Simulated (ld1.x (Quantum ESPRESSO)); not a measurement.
## Plane-wave convergence, TM potential for Ra (Z = 88)

* Element: radium
* Generator: ld1.x (Quantum ESPRESSO) 7.5
* Type: norm-conserving Troullier–Martins (Kleinman–Bylander form)
* Functional: LDA (PZ)
* Relativity: scalar-relativistic
* Frozen core: [Rn]
* Valence charge: 2
* Reference configuration: 6d0 7s2 7p0
* Partial waves: 7s (bound): rc 4.34 bohr; 7p (bound, empty): rc 5.40 bohr; 6d (bound, empty): rc 5.60 bohr
* Local potential: all-electron potential smoothed inside 4.74 bohr (lloc = -1)
* Core correction: none

The pseudo-atom Hamiltonian at the reference potential is diagonalised in spherical Bessel functions j_l(qr) that vanish at 20 bohr, with q² up to the cutoff. All-electron valence levels (Ry): 7s -0.2517, 7p -0.0777, 6d -0.1056.

**Question.** How do the lowest levels (Ry) of each channel move with the cutoff, and are there ghosts?

**Answer.**

| cutoff (Ry) | s #1 | s #2 | p #1 | p #2 | d #1 | f #1 | Σ f·Δε (mRy) |
| --- | --- | --- | --- | --- | --- | --- | --- |
| 8 | -0.2516 | 0.0034 | -0.0776 | 0.0543 | -0.1056 | 0.0868 | 0.2 |
| 10 | -0.2517 | 0.0034 | -0.0776 | 0.0543 | -0.1056 | 0.0868 | 0.1 |
| 400 | -0.2517 | 0.0033 | -0.0776 | 0.0543 | -0.1056 | 0.0868 | 0.0 |

Result: no extra level below or beside the all-electron valence levels (s, p, d, f tested); 10 mRy is reached at 6 Ry and 1 mRy at 6 Ry.

Time and hardware: the calculation behind this needed 2.4 s (wall time) on one thread (processor not recorded).
